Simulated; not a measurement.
The numbers below are computed, except where a source is named.
Question: Cm3+, configuration [Rn] 5f7 (the NIST ground configuration). Code: a radial shooting solver on a logarithmic mesh with Libxc functionals. Model: scalar-relativistic Kohn-Sham, BLYP, spin-polarised, spherical densities, point nucleus; open shells are filled with parallel spins first (spin-orbit coupling, left out, can overturn this in heavy ions). Some entries of the table are withheld. Estimate them.

orbital,occ.,eigenvalue (eV),r(max) (bohr)
1s down,1,-129019.8,0.007486
1s up,1,-129019.8,0.007486
2s up,1,-24545.66,0.04511
2s down,1,-24545.64,0.04511
2p up,3,-20050.24,0.03909
2p down,3,-20050.22,0.03909
3s up,1,-6302.131,0.1281
3s down,1,-6301.294,0.1281
3p up,3,-5068.187,0.1321
3p down,3,-5067.306,0.1321
3d up,5,-4073.897,0.1082
3d down,5,-4073.205,0.1082
4s up,1,-1665.598,0.2846
4s down,1,-1665.052,0.2846
4p up,3,-1263.618,0.3065
4p down,3,-1263.165,0.3065
4d up,5,-885.6074,0.3092
4d down,5,-885.1046,0.3092
4f up,7,-493.8537,0.2662
4f down,7,-493.0502,0.2663
5s up,1,-398.8720,0.5851
5s down,1,-396.2272,0.5841
5p up,3,-272.3199,0.6530
5p down,3,-268.8921,0.6514
5d up,5,-146.1986,0.7325
5d down,5,-142.1266,0.7299
6s up,1,-81.3131,1.228
6s down,1,-77.6164,1.234
6p up,3,-50.4936,1.472
6p down,3,-47.7934,1.489
5f up,7,(1),0.9183
5f down,0,(2),0.9177
7s up,0,(3),2.843
6d up,0,-23.6237,2.035
7s down,0,(4),2.906
6d down,0,-22.3875,2.103

Answer: 
(1) 5f up eigenvalue (eV): -31.9532
(2) 5f down eigenvalue (eV): -27.9966
(3) 7s up eigenvalue (eV): -23.7836
(4) 7s down eigenvalue (eV): -23.1283

Timing: the run behind this took 0.66 s (wall time) on one thread of Intel Xeon Platinum 8259CL. The host was shared, so the time is rough.
